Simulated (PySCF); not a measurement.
Isomers of C7H9PS.

All values: PBE0/pcSseg-1 (PySCF) at PBE0-D3(BJ)/def2-SVP geometries, gas phase, one conformer each.

Question: Rank by HOMO–LUMO gap, highest first.
A. `[CH3:1][S:2][c:3]1[cH:4][cH:5][c:6]([CH3:7])[cH:8][p:9]1` with C1–S2–C3–C4 180°
B. `[CH3:1][CH2:2]/[CH:3]=[P:4]/[c:5]1[cH:6][cH:7][s:8][cH:9]1` with C1–C2–C3–P4 -1°, C3–P4–C5–C6 -146°
C. `[CH:1]#[C:2][CH2:3][P:4]1(=[S:5])[CH2:6][CH:7]=[CH:8][CH2:9]1` with C2–C3–P4–S5 180°
D. `[CH3:1][S:2][c:3]1[cH:4][cH:5][c:6]([CH3:7])[p:8][cH:9]1` with C1–S2–C3–C4 179°

Answer: C (6.51 eV), B (4.99 eV), D (4.76 eV), A (4.64 eV).

Question: Rank by the lowest IAO charge on any atom, highest value first.
A. `[CH3:1][S:2][c:3]1[cH:4][cH:5][c:6]([CH3:7])[cH:8][p:9]1` with C1–S2–C3–C4 180°
B. `[CH3:1][CH2:2]/[CH:3]=[P:4]/[c:5]1[cH:6][cH:7][s:8][cH:9]1` with C1–C2–C3–P4 -1°, C3–P4–C5–C6 -146°
C. `[CH:1]#[C:2][CH2:3][P:4]1(=[S:5])[CH2:6][CH:7]=[CH:8][CH2:9]1` with C2–C3–P4–S5 180°

Answer: B (-0.415 e), A (-0.509 e), C (-0.606 e).

All values together:

```tsv
SMILES	μ (D)	HOMO (eV)	LUMO (eV)	lowest IAO charge (e)	highest IAO charge (e)	lowest Hirshfeld charge (e)	highest Hirshfeld charge (e)
CSc1ccc(C)cp1	0.95	-6.06	-1.42	-0.509 (C)	+0.305 (P)	-0.121 (C)	+0.065 (P)
CC/C=P/c1ccsc1	1.08	-6.53	-1.53	-0.415 (C)	+0.360 (S)	-0.118 (C)	+0.108 (S)
CSc1ccc(C)pc1	0.55	-6.19	-1.43	-0.508 (C)	+0.357 (P)	-0.127 (C)	+0.076 (P)
C#CCP1(=S)CC=CC1	4.35	-6.54	-0.03	-0.606 (S)	+1.077 (P)	-0.334 (S)	+0.357 (P)
```

Conformers: `[CH3:1][S:2][c:3]1[cH:4][cH:5][c:6]([CH3:7])[cH:8][p:9]1` with C1–S2–C3–C4 180°; `[CH3:1][CH2:2]/[CH:3]=[P:4]/[c:5]1[cH:6][cH:7][s:8][cH:9]1` with C1–C2–C3–P4 -1°, C3–P4–C5–C6 -146°; `[CH3:1][S:2][c:3]1[cH:4][cH:5][c:6]([CH3:7])[p:8][cH:9]1` with C1–S2–C3–C4 179°; `[CH:1]#[C:2][CH2:3][P:4]1(=[S:5])[CH2:6][CH:7]=[CH:8][CH2:9]1` with C2–C3–P4–S5 180°.

Time and hardware: 4 timed runs behind this (PBE0/pcSseg-1 NMR shielding; inputs of 18 atoms) took 29 to 70 s of wall time each, on one thread of various AMD EPYC, Arm Neoverse and Intel Xeon processors. The hosts were shared with other jobs.
